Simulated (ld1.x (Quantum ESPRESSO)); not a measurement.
**Building the TM potential for terbium (LDA (PZ), scalar-relativistic).**

terbium, norm-conserving Troullier–Martins (Kleinman–Bylander form), made with ld1.x (Quantum ESPRESSO) 7.5 (LDA (PZ), scalar-relativistic). Core [Kr], reference 4d10 4f9 5s2 5p6 5d0 6s2 6p0. Waves: 5s (bound): rc 1.65 bohr; 5p (bound): rc 2.25 bohr; 4d (bound): rc 0.30 bohr; 4f (bound): rc 0.95 bohr. Local part: all-electron potential smoothed inside 1.60 bohr (lloc = -1). Core correction: none.

Occupied shells without a wave of their own: 6s. They enter only through the test configuration that unscreens the potential.

All-electron outer shells of the reference configuration (LDA (PZ), scalar-relativistic, ld1.x):

```
shell  level (eV)  outermost node (bohr)  outermost maximum (bohr)
   4s     -376.67                   0.28                      0.50
   4p     -279.78                   0.28                      0.53
   4d     -146.78                   0.26                      0.55
   5s      -47.62                   0.64                      1.18
   5p      -24.94                   0.69                      1.35
   6s       -3.86                   1.60                      3.45
   4f       -3.24                      –                      0.56
   5d       -1.47                   0.78                      2.14
   6p       -1.22                   1.96                      4.83
```

Question: Is a potential produced?

Answer: No. ld1.x (Quantum ESPRESSO) 7.5 stopped with "run_pseudo: Errors in PS-KS equation": the pseudo-atom solver did not find the valence states with the expected number of nodes, which is the usual sign of a ghost state. Before that it printed "Warning: n=3, l=2 expected 0 nodes, found 1".

The run behind this lasted 0.88 s of wall time on one thread (processor not recorded).
